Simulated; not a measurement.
`[CH3][Al]([Cl])[I]` and `C[SiH2][Al]([CH3])[Cl]` differ in one atom or group.

PBE0-D4/def2-TZVP geometries, multiplicity 1. Each molecule was computed in one conformer, which needn't be the lowest.

Elements past krypton have def2 core potentials.

| property | `[CH3][Al]([Cl])[I]` |
| --- | --- |
| LUMO energy (PBE/def2-TZVPP) / eV | -1.94 |
| size of the dipole moment (B3LYP/def2-TZVPP) / D | 1.83 |
| HOMO–LUMO gap (ωB97M-V/def2-TZVPP) / eV | 10.41 |
| HOMO–LUMO gap (PBE0/def2-TZVPP) / eV | 6.62 |
| LUMO energy (B3LYP/def2-TZVPP) / eV | -1.37 |
| HOMO energy (PBE0/def2-TZVPP) / eV | -7.82 |

What does the change do to each property? (Estimate.)

Computed: 
```csv
property,`C[SiH2][Al]([CH3])[Cl]`,shift
LUMO energy (PBE/def2-TZVPP) / eV,-2.20,-0.26
size of the dipole moment (B3LYP/def2-TZVPP) / D,2.51,0.68
HOMO–LUMO gap (ωB97M-V/def2-TZVPP) / eV,9.45,-0.96
HOMO–LUMO gap (PBE0/def2-TZVPP) / eV,5.80,-0.82
LUMO energy (B3LYP/def2-TZVPP) / eV,-1.63,-0.26
HOMO energy (PBE0/def2-TZVPP) / eV,-7.26,0.56
```

With PBE0 the HOMO rises by 0.56 eV and the LUMO falls by 0.26 eV, so the gap narrows by about 0.82 eV. PBE moves the HOMO by 0.52 eV and ωB97M-V by 0.68 eV. Dipoles are sizes alone; their direction can turn.

B3LYP here is the variant with VWN-RPA as its local correlation; programs differ in this.

Spin–orbit coupling is left out; it splits and shifts lone-pair levels of the heavy atoms by tenths of an eV.

Positive LUMOs are unbound, so they and the gaps depend on the basis.

Wall-clock times of runs on species here (7 to 13 atoms): PBE0-D4/def2-TZVPP single point (2 runs), 2.2 to 3.7 s each on 2 to 4 threads; B97M-V/def2-TZVPP single point, 8 s on 2 threads; PBE0-D4/def2-TZVP relaxation (2 runs), 17 to 23 s each on 2 to 4 threads; PBE0-D4/def2-TZVP vibrational analysis, 2.1 min on 2 threads. The processor was AMD EPYC 9R45 (where recorded). Some hosts were shared with other jobs. The program was a development build.
